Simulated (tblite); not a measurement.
Q: What does the GFN2-xTB structure of `ClC1=C=CCCCCC1` look like in three dimensions?

A: 
Z-matrix in Å and degrees, rows numbered from 1:
```
Cl
C   1  1.7466
C   2  1.2994  1  122.10
C   3  1.2983  2  159.39  1  -125.11
C   4  1.5083  3  118.88  2    26.21
C   5  1.5316  4  111.88  3   -15.98
C   6  1.5436  5  113.48  4   -59.20
C   7  1.5361  6  115.48  5   119.97
C   2  1.5015  1  116.70  3  -176.59
H   4  1.0797  3  123.31  2  -152.07
H   5  1.0939  4  109.95  3   105.99
H   5  1.0935  4  107.98  3  -137.01
H   6  1.0918  5  108.00  4   179.17
H   6  1.0899  5  108.69  4    63.22
H   7  1.0919  6  108.47  5  -119.47
H   7  1.0907  6  109.55  5    -2.95
H   8  1.0926  7  108.59  6   155.80
H   8  1.0914  7  109.38  6    38.77
H   9  1.0899  2  110.33  1   -17.88
H   9  1.0917  2  109.69  1  -137.62
```

The 8 C–C bonds span 1.298 Å (C3=C4, drawn double) to 1.544 Å (C6–C7, drawn single), a spread of 0.246 Å. The 8-membered ring C2–C3–C4–C5–C6–C7–C8–C9 has internal angles of 109.3° to 159.4° (sum 964°, against 1080° for a flat polygon); it is puckered, 0.34 Å rms from its mean plane, widest ring torsion 120°. C3 (central carbon of cumulated double bonds) is bent (angle 159.4°). Of the pairs four or more bonds apart, C3···C7 is among the closest relative to their van der Waals radii: 2.97 Å, 87 % of the sum of Bondi's values.

Computed geometry: GFN2-xTB, gas phase.

Point group: C1 (no symmetry element, even within 0.4 Å). Its GFN2-xTB frequencies are all real (lowest 82 cm⁻¹). The numbers are those of one conformer (C3–C4–C5–C6 -16°, C4–C5–C6–C7 -59°, C5–C6–C7–C8 120°, C6–C7–C8–C9 -84°).

Hardware: one thread, Arm Neoverse V2 (aarch64), shared host. Cost: 0.49 s wall. That covers the optimisation of the geometry.
